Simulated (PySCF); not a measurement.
**Nonlinear optical response: SMILES Fc1nc[n-]c1Br, [C$_{3}$HBrFN$_{2}$]-, charge -1**

Geometry (Å), atoms numbered from 1 in this order:
```xyz
8

F     1.4483    1.7605   -0.0309
C     0.5170    0.7954    0.1926
N    -0.8010    1.0442    0.1355
C    -1.3356   -0.1505    0.4116
N    -0.4795   -1.1392    0.6401
C     0.7187   -0.5274    0.4984
Br    2.3421   -1.4740    0.7171
H    -2.4010   -0.2995    0.4459
```

Total charge -1.

Computed, not measured: quadratic response CAM-B3LYP/aug-cc-pVDZ first hyperpolarisability, Taylor convention, gas phase in PySCF 2.14.0. Geometry: GFN2-xTB.

The calculation is non-relativistic, which matters for the atoms heavier than Zn. For a gas-phase anion, states above the detachment energy (about 2.6 eV, taken as minus the energy of the highest occupied orbital) lie in the continuum and depend on the basis.

Q: Give β for the processes computed.

A: In au, Taylor convention; the vector part is βᵢ = ⅓ Σⱼ (βᵢⱼⱼ + βⱼᵢⱼ + βⱼⱼᵢ):
```csv
process,λ (nm),β vector norm,β HRS,depolarisation ratio
"static β(0;0,0)",∞,292.0,114.5,6.14
"second harmonic β(−2ω;ω,ω)",1907,313.7,123.0,6.23
"Pockels β(−ω;ω,0)",1907,298.8,–,–
"second harmonic β(−2ω;ω,ω)",1340,339.9,133.2,6.35
"Pockels β(−ω;ω,0)",1340,306.2,–,–
```

Q: Which lowest excitations and polarisabilities go with it?

A: S1 4.09 eV (f = 0.010); S2 4.16 eV (f = 0.003); S3 4.83 eV (f = 0.001); isotropic α 78.5 au static, 78.8 au at 1907 nm, 79.1 au at 1340 nm, 79.7 au at 953.5 nm, 81.1 au at 670 nm.

Time and hardware: the PySCF run behind this (8 atoms in its input) took 26 s on one thread of Arm Neoverse V1, with a peak memory of 0.74 GiB. The host was shared with other jobs.
